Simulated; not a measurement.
Reactions of `[SiH3][SnH2][SiH3]`.

Program: an electronic-structure code. Geometries: PBE0-D4/def2-TZVP. ΔE: electronic, gas phase. CBS: MP2 limit from def2 TZ/QZ plus the TZ coupled-cluster correction, frozen cores. This one scheme is used for every species. Functionals use def2-TZVPP. Elements past krypton have def2 core potentials. For I, Se, Sn outer-core shells are correlated without core-valence functions, which leaves a few kJ/mol of doubt a bond. Scalar relativity is left out up to krypton. Each species was taken in one conformer, which may not be the lowest.

```csv
reaction,r2SCAN-D4 (eV),ωB97M-V (eV)
`[SiH3][SnH2][SiH3]` + `CNC=[Se]` → `[SiH3]C=[Se]` + `C[NH][SnH2][SiH3]`,1.26,1.11
`[SiH3][SnH2][SiH3]` + `C=C1CC1` → `C=C1CC1[SiH3]` + `[SiH3][SnH3]`,0.29,0.24
`[SiH3][SnH2][SiH3]` + `OCF` → `F[CH2][SnH2][SiH3]` + silanol,-0.54,-0.61
`[SiH3][SnH2][SiH3]` + ethane → `C[CH2][SnH2][SiH3]` + SiH₄,0.65,0.58
`[SiH3][SnH2][SiH3]` + `CC[SiH2]I` → `[SiH3]C[SiH2]I` + `[CH3][SnH2][SiH3]`,-0.03,-0.07
`[SiH3][SnH2][SiH3]` + `SBCl` → `[SiH3][SnH2][SH]` + `[SiH3]BCl`,0.83,0.80
`[SiH3][SnH2][SiH3]` + CH₄ → `[CH3][SnH2][SiH3]` + SiH₄,0.63,0.55
`[SiH3][SnH2][SiH3]` + `ClC1=NCO1` → `[SiH3]C1=NCO1` + `[SiH3][SnH2][Cl]`,-1.00,-1.11
`[SiH3][SnH2][SiH3]` + `CCCC(=O)O` → `C[CH2][SnH2][SiH3]` + `O=C(O)C[SiH3]`,0.28,0.23
`[SiH3][SnH2][SiH3]` + `C=C[SiH2]O` → `C=C[SiH2]O[SiH3]` + `[SiH3][SnH3]`,-0.72,-0.78
```

Question: Give the CCSD(T)/CBS values in the same order. (An estimate is asked.)

Answer: The calculation gave: 0.96, 0.29, -0.65, 0.56, -0.08, 0.76, 0.55, -1.13, 0.23, -0.74 eV.

Largest T1 diagnostic: 0.016, for `CNC=[Se]`.

Wall times of runs on species here (5 to 14 atoms): PBE0-D4/def2-TZVPP single point (27 runs), 0.25 to 6 s each on 2 to 4 threads, plus one NVIDIA H100 GPU for 2 of the runs; PBE0-D4/def2-TZVP vibrational analysis (18 runs), 1.7 s to 5.4 min each on 2 to 4 threads. They ran on various AMD EPYC, Arm Neoverse and Intel Xeon processors (where recorded). Some hosts and some GPUs were shared with other jobs. The program was a development build.
